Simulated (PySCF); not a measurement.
Compound: Au(SPMe3)Me, C4H12AuPS (singlet state).
Geometry (PBE0-D3(BJ)/def2-SVP, Å), atoms numbered from 1 in this order:
```xyz
19
C4H12AuPS angstrom
Au     0.8415    1.4058   -1.6983
S      1.0358    1.6571    0.7297
P      0.0100   -0.0076    1.1348
C      0.7722   -1.5126    0.4737
C     -0.1016   -0.2432    2.9294
C     -1.6948    0.0130    0.5218
H      0.2026   -2.4057    0.7720
H      1.8019   -1.5762    0.8523
H      0.8081   -1.4240   -0.6218
H     -0.6603   -1.1593    3.1720
H      0.9147   -0.3063    3.3429
H     -0.6056    0.6283    3.3704
H     -1.6617    0.1045   -0.5739
H     -2.2048    0.8958    0.9317
H     -2.2273   -0.9044    0.8148
C      0.6944    1.2266   -3.7246
H     -0.3566    1.1431   -4.0463
H      1.2396    0.3407   -4.0895
H      1.1290    2.1179   -4.2066
```

Method: TDDFT wB97X-D/def2-SVPD, vertical, gas phase, core orbitals frozen in the response, def2 core potentials past Kr in PySCF. Spin–orbit coupling is left out.

Question: Predict the UV-vis stick spectrum at this level.

Answer: 

```
state  λ (nm)  E (eV)       f     main configurations (H = HOMO, L = LUMO)
   S1   220.3    5.63   0.014      H-1→L+1 (63%), H-1→L (11%), H→L+1 (10%)
   S2   220.1    5.63   0.066        H→L+1 (46%), H→L (21%), H-1→L+1 (13%)
   S3   204.3    6.07   0.075          H→L+6 (35%), H→L (24%), H→L+1 (13%)
   S4   202.4    6.13  0.0008      H-1→L+2 (27%), H-1→L (25%), H→L+3 (14%)
   S5   201.6    6.15   0.111                     H→L+3 (42%), H-1→L (17%)
   S6   199.7    6.21  0.0017    H-1→L+2 (46%), H-1→L+6 (16%), H-1→L (12%)
   S7   196.6    6.31  0.0057       H→L+2 (45%), H→L+1 (20%), H-2→L+1 (9%)
   S8   193.5    6.41  0.0019     H-2→L+1 (46%), H-1→L+3 (14%), H→L+2 (8%)
   S9   188.8    6.57   0.026  H-1→L+3 (28%), H-2→L+1 (18%), H-1→L+4 (16%)
  S10   186.0    6.67   0.023                   H-4→L+1 (41%), H-4→L (21%)
```

Triplets, Tamm–Dancoff:

```tsv
state	E (eV)	λ (nm)	main configurations (H = HOMO, L = LUMO)
T1	5.24	236.7	H-1→L+1 (75%)
T2	5.25	236.2	H→L+1 (40%), H→L (30%)
T3	5.60	221.3	H→L+6 (39%), H→L+2 (17%), H→L+1 (14%)
T4	5.76	215.3	H→L+3 (63%), H→L+4 (14%), H→L+8 (13%)
```

The lowest singlet comes at 220 nm (543 kJ/mol) in the ultraviolet; it is weak; its leading configuration is HOMO-1→LUMO+1 (63%). The most intense listed level is S5 at 6.15 eV (202 nm, f = 0.111), 0.52 eV above S1. S1/S2 lie within about 0.01 eV of each other. For S1 the Löwdin share of gold is 35% in HOMO-1 and 15% in LUMO+1. The listed states span 1.04 eV, and the widest gap between neighbours is 0.44 eV (S2 to S3). Of the 10 states listed, 6 reach f = 0.01 and none stays under 0.0005. Singlets were solved by full linear response, triplets in the Tamm–Dancoff approximation.

The run took 4.5 min of wall time (with the writing of density and orbital grids) on an Intel Xeon at 2.50 GHz with one thread, shared host with 64 logical CPUs at a one-minute load of 61, and the process peaked at 1.5 GiB of memory.
